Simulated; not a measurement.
`N[Si](O)(S)[SeH]`. Total charge 0; spin multiplicity 1.

```xyz
10

N     0.562    0.757   -1.126
Si   -0.156   -0.162    0.102
O    -0.873    0.975    1.041
S    -1.477   -1.620   -0.709
Se    1.206   -1.502    1.367
H     0.920    1.678   -0.935
H     0.984    0.323   -1.928
H    -1.083    0.694    1.933
H    -2.317   -0.689   -1.195
H     2.234   -0.455    1.450
```

**Question.** What are the harmonic wavenumbers in cm⁻¹ at PBE0-D4/def2-TZVP (finite differences of forces, unscaled)? (Estimate.)

**Answer.** The program gave: 91, 120, 131, 217, 227, 232, 280, 308, 344, 363, 405, 514, 631, 736, 805, 864, 906, 956, 1566, 2443, 2701, 3619, 3724, 3912.

**Question.** Is this a minimum?

**Answer.** Yes, all 24 modes are real.

**Question.** Give the ideal-gas thermochemistry at 298.15 K and 1 bar (rigid rotor, harmonic oscillator; point group C1, symmetry number 1).

**Answer.** Zero-point energy 156.1 kJ/mol; H(298) − E = 182.4 kJ/mol; entropy 392.6 J/(mol·K), of which translation 173.2, rotation 121.2, vibration 98.2; G(298) − E = 65.4 kJ/mol. Modes under 100 cm⁻¹ are hindered rotations or soft bends, so the harmonic entropy is rough.

**Question.** And at 400, 500, 600, 800 and 1000 K?

**Answer.** 
```csv
T (K),H − E (kJ/mol),S (J/mol/K),G − E (kJ/mol)
400,197.1,434.7,23.2
500,212.8,469.6,-22.0
600,229.4,499.9,-70.6
800,264.6,550.6,-175.8
1000,302.0,592.1,-290.2
```

Wall-clock times of runs on this molecule (10 atoms): PBE0-D4/def2-TZVP vibrational analysis, 2.4 min; PBE0-D4/def2-TZVP relaxation, 2.7 min. They ran on 4 threads of Intel Xeon 6975P-C. The hosts were shared with other jobs. The program was a development build.
